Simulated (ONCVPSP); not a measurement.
Building the ONCV potential for Am (PBE, scalar-relativistic).

- Element: Am (Z = 95)
- Generator: ONCVPSP 4.0.1
- Type: optimised norm-conserving Vanderbilt (ONCV)
- Functional: PBE
- Relativity: scalar-relativistic
- Frozen core: [Xe] 4f14 5d10
- Valence charge: 17
- Reference configuration: 5f7 6s2 6p6 7s1.75 (charge +0.25)
- Partial waves: 6s+7s: rc 1.90 bohr, ncon 3, nbas 6, qcut 5.7 1/bohr, 2 projectors; 6p: rc 2.95 bohr, ncon 4, nbas 8, qcut 4.3 1/bohr, 1 projector; d scattering state at 0.27 Ha: rc 2.80 bohr, ncon 4, nbas 7, qcut 3.4 1/bohr, 2 projectors, debl 0.9 Ha; 5f: rc 1.75 bohr, ncon 4, nbas 9, qcut 9.5 1/bohr, 1 projector
- Local potential: polynomial inside 1.50 bohr (lpopt 5, dvloc0 1 Ha)
- Core correction: Teter function, fcfact 4.75, rcfact 1.5

In the d channel the program set the typed energies aside and used 0.050, 0.950 Ha.

All-electron outer shells of the reference configuration (PBE, scalar-relativistic, ld1.x):

| shell | level (eV) | outermost node (bohr) | outermost maximum (bohr) |
| --- | --- | --- | --- |
| 6s | -52.30 | 0.73 | 1.26 |
| 6p | -24.34 | 0.83 | 1.52 |
| 7s | -5.10 | 1.66 | 3.39 |
| 5f | -3.99 | 0.41 | 0.96 |

Results:

```json
{"Cutoffs needed": "37 Ha and 41 Ha (the cutoffs (Ha) at which the residual kinetic energy of the hardest occupied pseudo-wave falls to 1 and 0.1 mHa per electron)", "Ghost test": "no bound ghost flagged; GHOST(+) flagged for s at 38.4 eV", "Largest excitation error": "+356 meV (all-electron minus pseudo) for 5f7 6s2 6p6 7s0 7p2, out of 4 test configurations", "rms error of d²Exc/dni dnj": "4.58 mHa without and 1.84 mHa with the model core"}
```

Generation and tests took about 7.1 s on one core of a shared server CPU.
